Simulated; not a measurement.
Calculated with an electronic-structure code (gas phase, PBE0-D4/def2-TZVP geometries, no zero-point term in ΔE). CCSD(T)/CBS is the MP2 limit (def2-TZVPP, def2-QZVPP) plus CCSD(T) − MP2 in def2-TZVPP, frozen cores. Functionals use def2-TZVPP. One conformer a species, not always the lowest.

`O[SiH]([SiH3])[AlH][Cl]` + `BNC` → `BN(C)[SiH3]` + `O[SiH2][AlH][Cl]`  (cleavage of the Si–Si bond)

CCSD(T)/CBS gives -7.7 kcal/mol.

(1) Another level gave -3.1 kcal/mol. Which?
A. SCS-MP2/def2-TZVPP
B. r2SCANh-D4/def2-TZVPP
C. CCSD/def2-TZVPP
D. revPBE-D4/def2-TZVPP

Largest T1 diagnostic among the species: 0.012.

Answers

(1) D. revPBE-D4 -3.1, r2SCANh-D4 -5.5, CCSD/def2-TZVPP -8.3, SCS-MP2/def2-TZVPP -10.3 kcal/mol.

Leaving LDA and LC-ωPBE aside and taking each functional with its dispersion term where it has one, the values, not all of them listed here, spread over 6.1 kcal/mol, from BHLYP-D4 to PBE-D4. LDA lies −1.3 kcal/mol from PBE without D4. At CCSD(T), def2-SVP lies +1.3 kcal/mol from the extrapolated value and def2-TZVPP −0.2 kcal/mol.

CCSD(T)/CBS has its own doubt, a few kJ/mol and more with outer-core shells, so smaller differences from it don't rank the levels.

Wall times of runs on species here (8 to 12 atoms): revPBE-D4/def2-TZVPP single point (4 runs), 0.75 to 4.4 s each; CCSD(T)/def2-TZVPP single point (4 runs), 10 s to 11 min each. They ran on 2 to 4 threads of various Arm Neoverse processors (where recorded). Some hosts were shared, so the times are rough. The program was a development build.
